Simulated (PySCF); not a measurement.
The numbers are results of B3LYP-D3(BJ)/def2-TZVP (PySCF), not measurements. Gas-phase values, no solvent. One relaxed conformer stands for a flexible species; it need not be the lowest. B3LYP has the VWN-RPA correlation part, as in Gaussian. Delta-SCF ions had no search for a lower state. Excitations are Tamm–Dancoff values on a coarser integration grid. The basis has no diffuse functions, so Rydberg states are missing or too high.

Reference species (SMILES): `BC(B)B` (neutral, multiplicity 1).

```json
{
 "S1 excitation (TDA)": "5.54 eV",
 "LUMO": "-2.04 eV",
 "HOMO": "-9.05 eV",
 "vertical ionisation energy (Delta-SCF)": "11.32 eV"
}
```

Changed species: `C(B)BB`.

Q: Give the shifts of the S1 excitation (TDA), LUMO, HOMO and vertical ionisation energy (Delta-SCF).

A: the S1 excitation (TDA) decreases by 0.85 eV, to 4.69 eV; the LUMO drops by 0.04 eV, to -2.08 eV; the HOMO rises by 1.10 eV, to -7.95 eV; the vertical ionisation energy (Delta-SCF) drops by 1.01 eV, to 10.31 eV.
